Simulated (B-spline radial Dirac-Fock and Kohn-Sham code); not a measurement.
# The L2-M45M45 Auger spectrum of Th²⁰⁺

System: the Th²⁰⁺ ion in the configuration [Xe] 4f14 5d2.

Input file task.json (cfg lists n, l and occupation; rrms is the nuclear radius in fm):

```json
{"items": [{
  "Z": 90,
  "q": 20,
  "cfg": [[1, 0, 2], [2, 0, 2], [2, 1, 6], [3, 0, 2], [3, 1, 6], [3, 2, 10], [4, 0, 2], [4, 1, 6], [4, 2, 10], [4, 3, 14], [5, 0, 2], [5, 1, 6], [5, 2, 2]],
  "A": 232,
  "rrms": 5.7848,
  "do": ["binding", "quiet", "double"]
}]}
```

Run with: `python xray_run.py task.json out`

These are calculated numbers from a radial atomic solver; the model is relaxed Dirac-Fock hole states (ΔSCF) with Breit and QED corrections and a finite nucleus. The two-hole levels come from diagonalising the Coulomb interaction among the jj configurations; intensities are independent-particle Coulomb rates. Kinetic energies are from the vacuum level. Correlation and solid-state effects are left out. Open outer shells are spectators and are not coupled to the holes.

```tsv
kinetic energy (eV)	J	leading jj holes (weight)	leading LS term (weight)	intensity (%)
12125.4	0	M4M4 (1.00)	³P0 (0.54)	1.9
12155.1	2	M4M4 (1.00)	³F2 (0.63)	17.4
12303.1	4	M4M5 (1.00)	¹G4 (0.84)	67.6
12304.3	1	M4M5 (1.00)	³P1 (1.00)	1.0
12309.9	2	M4M5 (1.00)	³P2 (0.51)	1.3
12322.0	3	M4M5 (1.00)	³F3 (1.00)	8.4
12442.8	0	M5M5 (1.00)	¹S0 (0.54)	0.2
12468.0	2	M5M5 (1.00)	¹D2 (0.49)	1.6
12478.6	4	M5M5 (1.00)	³F4 (0.84)	0.6
```

The strongest line, by its leading LS label ¹G4, lies at 12303.1 eV. The mean weight of the leading component is 1.00 in jj and 0.71 in LS coupling, so jj labels describe these levels better.
